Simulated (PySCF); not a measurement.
**Electronic structure of Am⁹⁰⁺ (americium, charge +90) at the UHF level**

Configuration: [He] 2s2 2p1, 2P determinant. Calculation: PySCF 2.14, in an uncontracted even-tempered set (17 s from 80 bohr⁻², ratio 2.2; 10 p from 100 bohr⁻², ratio 2.2; 5 d from 380 bohr⁻², ratio 2.4; 5 f from 570 bohr⁻², ratio 2.4; 4 g from 860 bohr⁻², ratio 2.4); the non-relativistic Hamiltonian (point nucleus).

| Quantity | Value |
| --- | --- |
| Total energy | -12189.307878 hartree |
| One-electron energy | -12407.6427 hartree |
| Hartree (Coulomb) energy | 308.8580 hartree |
| Exchange energy | -90.5231 hartree |
| Kinetic energy | 12189.33219 hartree |
| ⟨S²⟩ | 0.7500 |
| ⟨L²⟩ | 2.000 |
| Sum of ⟨r⟩ | 0.2145 bohr |
| Sum of ⟨r²⟩ | 0.01384 bohr² |
| Traceless quadrupole moment −½Σ⟨3z² − r²⟩ along its main axis | -0.00140 e·bohr² |

```json
{"shell": "1s α", "electrons": "1", "mean orbital energy (hartree)": "-4395.17508", "rms radius, mean of both spins (bohr)": "0.0183"}
{"shell": "1s β", "electrons": "1", "mean orbital energy (hartree)": "-4393.63380", "rms radius, mean of both spins (bohr)": "0.0183"}
{"shell": "2s α", "electrons": "1", "mean orbital energy (hartree)": "-1064.19345", "rms radius, mean of both spins (bohr)": "0.0696"}
{"shell": "2s β", "electrons": "1", "mean orbital energy (hartree)": "-1061.43457", "rms radius, mean of both spins (bohr)": "0.0696"}
{"shell": "2p α", "electrons": "1", "mean orbital energy (hartree)": "-1056.53612", "rms radius, mean of both spins (bohr)": "0.0591"}
```

A non-relativistic calculation at this Z misses sizeable relativistic shifts. Spin-orbit coupling, absent here, splits the open shell strongly.

Spin-orbit constants ζ (cm⁻¹) from the X2C one-electron operator on these orbitals (non-relativistic here): bare nucleus, nucleus screened by l(l+1)(2l+1)/3 electrons, and screened by the Breit-Pauli mean field of the electrons.

```json
{"shell": "2p", "bare": "13960000", "screened nucleus": "13670000", "mean field": "13580000"}
```

To first order the Landé constant is A = 13580000 cm⁻¹, so the lowest level has J = 1/2 and lies 1680 eV below the centre of the term. First order in ζ underestimates the shift of the j = l − 1/2 level at high Z.

The PySCF run behind this took 20 s (wall time) on one thread of Arm Neoverse N1. The host was shared with other jobs. Work shared with other runs, such as the integrals, isn't counted.
